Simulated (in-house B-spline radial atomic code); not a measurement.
Successive ionisation energies of uranium; each step leads to the configuration of the next row (after the last: bare). Dirac energy differences include first-order Breit, QED and recoil terms. NIST's values go from ground level to ground level; the uncertainty of those that are theory runs from under 0.1 % in few-electron ions to several per cent in heavy many-electron ones. Computed with an all-electron radial atomic-structure program (B-spline basis): Dirac-Hartree-Fock, jj configuration that fills j = l - 1/2 first, finite nuclei.

A number in brackets counts the electrons of a j subshell.

```tsv
ion	configuration	ionisation energy (eV)	tabulated value (eV)	tabulated kind	computed minus tabulated (eV)	highest orbital	largest mean radius (bohr)
U81+	[Ne] 3s1	12164.6	12160	tabulated theory	5	3s1/2	0.13606
U82+	[He] 2s2 2p6	25258.0	25260	tabulated theory	-2	2p3/2	0.055727
U83+	[He] 2s2 2p1/2(2) 2p3/2(3)	?	?	tabulated theory	?	?	?
U84+	[He] 2s2 2p1/2(2) 2p3/2(2)	?	?	tabulated theory	?	?	?
U85+	[He] 2s2 2p1/2(2) 2p3/2(1)	26585.9	26590	tabulated theory	-4	2p3/2	0.055174
U86+	[He] 2s2 2p1/2(2)	31061.4	31060	tabulated theory	1	2p1/2	0.054991
U87+	[He] 2s2 2p1/2(1)	31640.6	31640	tabulated theory	1	2p1/2	0.054759
U88+	[He] 2s2	32373.6	32400	tabulated theory	-26	2s1/2	0.054528
U89+	[He] 2s1	32835.5	32836.5	tabulated theory	-1	2s1/2	0.054323
U90+	1s2	?	?	tabulated theory	?	?	?
U91+	1s1	131814.5	131816.2	tabulated theory	-2	1s1/2	0.013516
```

Q: Fill in the row of U83+.

A: ionisation energy (eV): 25697.2; tabulated value (eV): 25680; computed minus tabulated (eV): 17; highest orbital: 2p3/2; largest mean radius (bohr): 0.055542.

Q: Fill in the row of U84+.

A: ionisation energy (eV): 26139.8; tabulated value (eV): 26150; computed minus tabulated (eV): -10; highest orbital: 2p3/2; largest mean radius (bohr): 0.055357.

Q: Fill in the row of U90+.

A: ionisation energy (eV): 129561.5; tabulated value (eV): 129569.9; computed minus tabulated (eV): -8; highest orbital: 1s1/2; largest mean radius (bohr): 0.013588.

Q: Where is the largest jump?

A: From U89+ to U90+, by a factor of 3.95 (32836 to 129560 eV); the highest orbital goes from 2s1/2 to 1s1/2.

Cost: 11 timed runs behind this needed 0.11 to 0.45 s of wall time each (median 0.18 s), on one thread (processor not recorded).
